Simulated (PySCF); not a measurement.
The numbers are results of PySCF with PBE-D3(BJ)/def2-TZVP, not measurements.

```python
import json, numpy as np
from pyscf import gto, dft
from fastk import lowrank_exchange
atoms = """
Br    -1.469448    -1.474639     0.751524
Si    -0.000000    -0.000000     0.000000
Br     1.041848     0.941104     1.710995
Br     1.477793    -1.023374    -1.291301
Br    -1.050192     1.556911    -1.171217
"""
def scf(charge, spin, dm0=None):
    mol = gto.M(atom=atoms, basis='def2-tzvp', ecp={}, charge=charge, spin=spin, verbose=4, max_memory=3780)
    mf = dft.KS(mol, xc='pbe').density_fit(auxbasis="def2-universal-jkfit")
    mf.disp = 'd3bj'
    mf.grids.level = 3
    mf.conv_tol = 1e-8
    mf.max_cycle = 60
    mf.kernel(dm0)
    if not mf.converged:
        mf = mf.newton().run(mf.mo_coeff, mf.mo_occ).undo_soscf()
    return mf
mf = scf(0, 0)
lowrank_exchange(mf)  # same exchange matrices as the stock routine, built faster for response steps
e, occ = np.ravel(mf.mo_energy), np.ravel(mf.mo_occ)
ev = 27.211386245988
occupied, empty = np.sort(e[occ > 0]) * ev, np.sort(e[occ == 0]) * ev
print("highest occupied levels (eV):", np.round(occupied[-6:], 3))
print("lowest empty levels (eV):", np.round(empty[:6], 3))
res = dict(converged=bool(mf.converged), energy=mf.e_tot, dispersion=float(mf.get_dispersion()) if mf.do_disp() else 0.0, nlc=bool(mf.do_nlc()), nao=mf.mol.nao, cycles=mf.cycles,
           occupied=occupied[-8:].tolist(), empty=empty[:8].tolist(), dipole=mf.dip_moment().tolist(), s2=float(mf.spin_square()[0]),
           mulliken=mf.mulliken_pop(verbose=3)[1].tolist(), meta_lowdin=mf.mulliken_meta(verbose=3)[1].tolist())
mf.grids = dft.gen_grid.Grids(mf.mol).set(level=1).build()  # coarser grid for the response steps
for singlet, n in ((True, 6), (False, 3)):
    td = mf.TDA(); td.singlet = singlet; td.nstates = n; td.conv_tol = 1e-4; td.kernel(); td.analyze(verbose=3)
    res["singlets" if singlet else "triplets"] = dict(e=(td.e * ev).tolist(), converged=np.ravel(td.converged).tolist(), f=td.oscillator_strength().tolist() if singlet else None)
json.dump(res, open("result.json", "w"))
```

Output (fastk is a local helper that only speeds up exchange builds; the second block of atomic charges is the meta-Löwdin one):

```
nuclear repulsion = 1544.75473986281
number of shells = 77
number of NR pGTOs = 475
number of NR cGTOs = 229
basis = def2-tzvp
ecp = {}

******** <class 'pyscf.df.df_jk.DFRKS'> ********
method = DFRKS
initial guess = minao
damping factor = 0
level_shift factor = 0
DIIS = <class 'pyscf.scf.diis.CDIIS'>
diis_start_cycle = 1
diis_space = 8
diis_damp = 0
SCF conv_tol = 1e-08
SCF conv_tol_grad = None
SCF max_cycles = 60
direct_scf = False
XC library pyscf.dft.libxc version 7.1.2
    S. Lehtola, C. Steigemann, M. J. T. Oliveira, and M. A. L. Marques,  SoftwareX 7, 1–5 (2018)
XC functionals = pbe
    J. P. Perdew, K. Burke, and M. Ernzerhof,  Phys. Rev. Lett. 77, 3865 (1996)
    J. P. Perdew, K. Burke, and M. Ernzerhof,  Phys. Rev. Lett. 78, 1396 (1997)
    J. P. Perdew, K. Burke, and M. Ernzerhof,  Phys. Rev. Lett. 77, 3865 (1996)
    J. P. Perdew, K. Burke, and M. Ernzerhof,  Phys. Rev. Lett. 78, 1396 (1997)
radial grids:
    Treutler-Ahlrichs [JCP 102, 346 (1995); DOI:10.1063/1.469408] (M4) radial grids

becke partition: Becke, JCP 88, 2547 (1988); DOI:10.1063/1.454033
grids dens level: 3
symmetrized grids: False
small_rho_cutoff = 0
Initial guess from minao.
tot grids = 100880
Calc dispersion correction with DFTD3.
Parameters: xc=pbe, version=d3bj, atm=False
init E= -10580.960205141
  HOMO = -0.291351011345714  LUMO = -0.096376585132532  gap/eV = 5.30552
cycle= 1 E= -10584.5970369684  delta_E= -3.64  |g|= 0.752  |ddm|= 2.61
  HOMO = -0.276449596171719  LUMO = -0.126060181634953  gap/eV = 4.09230
cycle= 2 E= -10584.5589065331  delta_E= 0.0381  |g|= 0.69  |ddm|= 0.853
  HOMO = -0.263673268672342  LUMO = -0.0796414495581317  gap/eV = 5.00776
cycle= 3 E= -10584.6019437781  delta_E= -0.043  |g|= 0.37  |ddm|= 0.75
  HOMO = -0.270952021926808  LUMO = -0.0990355548401816  gap/eV = 4.67809
cycle= 4 E= -10584.6406860795  delta_E= -0.0387  |g|= 0.0158  |ddm|= 0.298
  HOMO = -0.273127351091054  LUMO = -0.100712894830822  gap/eV = 4.69164
cycle= 5 E= -10584.6407272726  delta_E= -4.12e-05  |g|= 0.00661  |ddm|= 0.022
  HOMO = -0.272443045105684  LUMO = -0.100177756467099  gap/eV = 4.68758
cycle= 6 E= -10584.6407363295  delta_E= -9.06e-06  |g|= 0.000817  |ddm|= 0.00674
  HOMO = -0.272396280930173  LUMO = -0.100098019616791  gap/eV = 4.68847
cycle= 7 E= -10584.6407364485  delta_E= -1.19e-07  |g|= 0.000105  |ddm|= 0.000811
  HOMO = -0.27239636465994  LUMO = -0.100092947501695  gap/eV = 4.68861
cycle= 8 E= -10584.6407364518  delta_E= -3.34e-09  |g|= 1.41e-05  |ddm|= 0.000128
  HOMO = -0.272397689175768  LUMO = -0.100096274695279  gap/eV = 4.68856
Extra cycle  E= -10584.6407364516  delta_E= 1.96e-10  |g|= 2.95e-05  |ddm|= 4.34e-05
converged SCF energy = -10584.6407364516
highest occupied levels (eV): [-8.104 -8.104 -8.104 -7.412 -7.412 -7.412]
lowest empty levels (eV): [-2.724 -1.048 -1.048 -1.048  2.099  2.705]
Calc dispersion correction with DFTD3.
Parameters: xc=pbe, version=d3bj, atm=False
Dipole moment(X, Y, Z, Debye): -0.00001,  0.00001,  0.00002
 ** Mulliken atomic charges  **
charge of    0Br =     -0.11355
charge of    1Si =      0.45419
charge of    2Br =     -0.11355
charge of    3Br =     -0.11354
charge of    4Br =     -0.11354
 ** Mulliken atomic charges  **
charge of    0Br =     -0.18460
charge of    1Si =      0.73841
charge of    2Br =     -0.18460
charge of    3Br =     -0.18460
charge of    4Br =     -0.18460
tot grids = 35744

******** <class 'pyscf.tdscf.rks.TDA'> for <class 'pyscf.df.df_jk.DFRKS'> ********
nstates = 6 singlet
deg_eia_thresh = 1.000e-03
wfnsym = None
conv_tol = 0.0001
eigh lindep = 1e-12
eigh level_shift = 0
eigh max_cycle = 100

Excitation energies (eV)
[4.82043213 4.82043723 4.82044575 5.59854964 5.59855596 5.59856268]

** Singlet excitation energies and oscillator strengths **
Excited State   1:      4.82043 eV    257.21 nm  f=0.0000
Excited State   2:      4.82044 eV    257.21 nm  f=0.0000
Excited State   3:      4.82045 eV    257.20 nm  f=0.0000
Excited State   4:      5.59855 eV    221.46 nm  f=0.0269
Excited State   5:      5.59856 eV    221.46 nm  f=0.0269
Excited State   6:      5.59856 eV    221.46 nm  f=0.0269

******** <class 'pyscf.tdscf.rks.TDA'> for <class 'pyscf.df.df_jk.DFRKS'> ********
nstates = 3 triplet
deg_eia_thresh = 1.000e-03
wfnsym = None
conv_tol = 0.0001
eigh lindep = 1e-12
eigh level_shift = 0
eigh max_cycle = 100

Excitation energies (eV)
[4.55641182 4.55642506 4.55643581]

** Triplet excitation energies and oscillator strengths **
Excited State   1:      4.55641 eV    272.11 nm  f=0.0000
Excited State   2:      4.55643 eV    272.11 nm  f=0.0000
Excited State   3:      4.55644 eV    272.11 nm  f=0.0000
```

Cost: roughly 110 core-seconds.
